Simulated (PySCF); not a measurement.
# MCl for M along the halogens

PBE with double-zeta basis sets in PySCF, for the lowest determinant that a PBE0 search found; no spin–orbit coupling. De refers to high-spin ground-configuration atoms. A positive dipole means M(−)Cl(+).

```csv
M,basis,state (unpaired electrons),Re (Å),ωe (cm⁻¹),De (eV),μ (D)
F,x2c-SVPall,singlet (closed shell),1.674,738,2.96,1.09
Cl,cc-pV(D+d)Z,singlet (closed shell),2.023,523,2.68,n/a
Br,cc-pVDZ-PP/cc-pV(D+d)Z,singlet (closed shell),2.182,416,2.52,-0.65
I,def2-SVP,singlet (closed shell),2.384,362,2.46,-1.31
At,def2-SVP,singlet (closed shell),2.486,335,2.41,-1.92
```

The shortest bond is that of ClF (1.674 Å), the longest that of AtCl (2.486 Å).

The rows differ in basis set, which adds steps of its own.

Relativity is treated differently too: F spin-free X2C; Cl no relativity; Br scalar-relativistic core potentials; I scalar-relativistic core potentials; At scalar-relativistic core potentials.

Down a group bonds as a rule get longer and wavenumbers fall, partly through the reduced mass; this series shows no clear exception.

These are scalar-relativistic numbers at best; spin–orbit coupling would shift them, the dissociation energy most.
